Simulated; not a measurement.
Results of a calculation; reference values are marked as such.
The californium ion Cf2+, 96 electrons, occupied as [Xe] 4f14 5d10 5f10 6p6 6d2 (not the ground configuration). Level of theory: scalar-relativistic Kohn-Sham, SCAN, spin-polarised, spherical densities, finite nucleus; open shells are filled with parallel spins first (spin-orbit coupling, left out, can overturn this in heavy ions); meta-GGA in the generalised Kohn-Sham scheme; Fermi nuclear charge, rms radius 5.84 fm (estimated from 0.836 A^(1/3) + 0.57 fm) (a radial shooting solver on a logarithmic mesh with Libxc functionals).

X-ray form factor f0, the Fourier transform of the density (f0(0) = 96):

sin(theta)/lambda (1/angstrom),f0 (electrons)
0.05,94.920
0.1,91.966
0.15,87.800
0.2,83.100
0.25,78.354
0.3,73.834
0.4,65.844
0.5,59.203
0.6,53.613
0.8,44.753
1,38.200
1.25,32.022
1.5,27.037
2,19.534

Time and hardware: the run behind this took 0.31 s on one thread of Arm Neoverse V2. The host was shared with other jobs.
